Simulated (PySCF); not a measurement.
**Two-component Hartree-Fock for U⁷⁹⁺ (uranium, charge +79)**

Start: [Ne] 3s2 3p1; 3p3/2 filled at m_j = +3/2. Calculated with PySCF 2.14 in an uncontracted even-tempered set (17 s from 32 bohr⁻², ratio 2.4; 15 p from 42 bohr⁻², ratio 2.4; 4 d from 140 bohr⁻², ratio 2.6; 4 f from 200 bohr⁻², ratio 2.6): generalised Hartree-Fock with the X2C-1e Hamiltonian and a Gaussian nucleus; one run each with spin-orbit coupling (SO) screened by Boettger's factors, then bare. This is a chosen level, not necessarily the ground level.

| spinor shell | electrons | ε, screened SO (eV) | ε, bare SO (eV) | weight of nominal j (bare SO) | rms radius, bare SO (bohr) |
| --- | --- | --- | --- | --- | --- |
| 1s1/2 | 2 | -124031.3 | -124028.4 | 1.000 | 0.0153 |
| 2s1/2 | 2 | -29264.4 | -29263.8 | 1.000 | 0.0610 |
| 2p1/2 | 2 | -28540.9 | -28627.1 | 1.000 | 0.0509 |
| 2p3/2 | 4 | -24621.2 | -24600.4 | 1.000 | 0.0602 |
| 3s1/2 | 2 | -11845.1 | -11845.0 | 1.000 | 0.147 |
| 3p3/2 | 1 | -10554.0 | -10548.2 | 1.000 | 0.153 |

```json
{"quantity": "E (hartree)", "screened SO": "-19430.99056", "bare SO": "-19434.14957"}
{"quantity": "M_J", "screened SO": "3/2", "bare SO": "3/2"}
{"quantity": "⟨J²⟩", "screened SO": "3.750", "bare SO": "3.750"}
{"quantity": "⟨L²⟩", "screened SO": "2.088", "bare SO": "2.093"}
{"quantity": "⟨S²⟩", "screened SO": "0.838", "bare SO": "0.843"}
```

Each row is a mean over spinors that exchange with the open shell spreads.

Breit and QED terms are absent; they matter most for the inner s and p1/2 levels.

Densities and radii are taken from the X2C orbitals without a picture-change correction, which distorts them close to the nucleus.
